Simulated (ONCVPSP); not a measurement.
How hard is this Hg (Z = 80) ONCV potential?

ONCVPSP 4.0.1 input, shortened (lines: element, Z, core and valence counts, functional; n l f; lmax; l rc ep ncon nbas qcut; lloc lpopt rc5 dvloc0; l nproj debl; icmod fcfact rcfact), PBE, scalar-relativistic:

```
  Hg 80.00   10    5        4      upf
    1    0    2.00
    2    0    2.00
    2    1    6.00
    3    0    2.00
    3    1    6.00
    3    2   10.00
    4    0    2.00
    4    1    6.00
    4    2   10.00
    4    3   14.00
    5    0    2.00
    5    1    6.00
    5    2   10.00
    6    0    1.75
    6    1    0.25
    2
    0    1.75    0.00    4    9    7.80
    1    1.60    0.00    4    9    7.50
    2    1.90    0.00    5    9    7.10
    4    5    1.15    3.00
    0    2    0.90
    1    2    3.40
    2    2    1.30
    0    0.00    0.00
```

Q: For each optimised wave give the share of its norm inside rc, the residual kinetic energy above qcut (Ha) and the cutoffs (Ha) for errors of 10, 1, 0.1 and 0.01 mHa per electron.

A:

| wave | norm inside rc | residual KE | 10 mHa | 1 mHa | 0.1 mHa | 0.01 mHa |
| --- | --- | --- | --- | --- | --- | --- |
| 5s | 0.991 | 3.0e-07 | 8.0 | 18.6 | 22.9 | 26.0 |
| 6s | 0.151 | 1.7e-06 | 7.4 | 19.1 | 24.1 | 27.6 |
| 5p | 0.930 | 7.8e-06 | 12.8 | 15.8 | 18.3 | 27.1 |
| 6p | 0.020 | 3.9e-06 | 8.4 | 12.1 | 15.2 | 25.0 |
| 5d | 0.788 | 3.7e-05 | 16.4 | 20.5 | 23.7 | 43.2 |
| d projector 2 | 0.149 | 3.2e-05 | 15.7 | 20.1 | 23.6 | 28.9 |

The occupied waves need 20 Ha and 24 Ha for 1 and 0.1 mHa. 2 of 4 tests not solved or not reliable.

Cost: the ONCVPSP run behind this took 4.1 s of wall time on one thread (processor not recorded).
